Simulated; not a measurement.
Results of a calculation; reference values are marked as such.
Gd IV, configuration [Xe] 4f6 5f1 (not the ground configuration).

Level of theory: scalar-relativistic Kohn-Sham, LDA (Slater exchange, Perdew-Wang correlation), spin-polarised, spherical densities, point nucleus; open shells are filled with parallel spins first (spin-orbit coupling, left out, can overturn this in heavy ions) (a radial shooting solver on a logarithmic mesh with Libxc functionals).

Energy parts (hartree):
part                       energy
total                 -11261.3126
kinetic                12090.8474
electron-nucleus      -27394.3363
Hartree                 4282.0438
exchange-correlation    -239.8675

Orbitals (lengths in bohr, moments of r in powers of bohr; r(max) is where P^2 peaks):
orbital  occ.  eigenvalue (hartree)   r(max)      <r>      <r^2>
1s down     1             -1840.984  0.01393  0.02192  0.0006556
1s up       1             -1840.984  0.01393  0.02192  0.0006556
2s up       1             -305.2073  0.07907  0.09334    0.01029
2s down     1             -305.2037  0.07907  0.09334    0.01029
2p up       3             -271.8696  0.06396  0.08240   0.008288
2p down     3             -271.8671  0.06396  0.08240   0.008287
3s up       1             -68.82290   0.2245   0.2448    0.06844
3s down     1             -68.72933   0.2244   0.2446    0.06834
3p up       3             -58.49572   0.2203   0.2433    0.06860
3p down     3             -58.40294   0.2202   0.2431    0.06847
3d up       5             -44.82304   0.1800   0.2214    0.05762
3d down     5             -44.75051   0.1799   0.2211    0.05747
4s up       1             -15.06618   0.5154   0.5522     0.3442
4s down     1             -14.86280   0.5152   0.5524     0.3444
4p up       3             -11.65219   0.5377   0.5840     0.3878
4p down     3             -11.45159   0.5375   0.5844     0.3884
4d up       5              -6.92646   0.5577   0.6324     0.4634
4d down     5              -6.73082   0.5577   0.6338     0.4658
5s up       1              -3.12739    1.173    1.287      1.857
5s down     1              -3.03148    1.183    1.302      1.900
5p up       3              -2.23915    1.312    1.468      2.428
5p down     3              -2.16438    1.327    1.488      2.495
4f up       6              -1.77766   0.5578   0.7946     0.7918
4f down     0              -1.60059   0.5604   0.8167     0.8457
5d up       0              -1.14529    1.686    1.984      4.505
5d down     0              -1.09915    1.716    2.010      4.615
6s up       0              -0.98505    2.736    2.954      9.706
6s down     0              -0.94298    2.746    2.964      9.790
6p up       0              -0.76854    3.227    3.464      13.35
6p down     0              -0.72626    3.247    3.499      13.65
5f up       1              -0.45055    3.606    4.058      18.61
5f down     0              -0.41593    3.668    4.188      19.95
6f up       0              -0.25336    7.626    7.389      62.66
6f down     0              -0.24139    7.987    7.735      68.61

The highest occupied level is 5f up at -12.260 eV. The configuration is held as typed, so some empty levels lie below it. The density falls to 0.001 e/bohr^3 at r = 4.44 bohr.

Cost: the run behind this needed 0.25 s of wall time on one thread (processor not recorded).
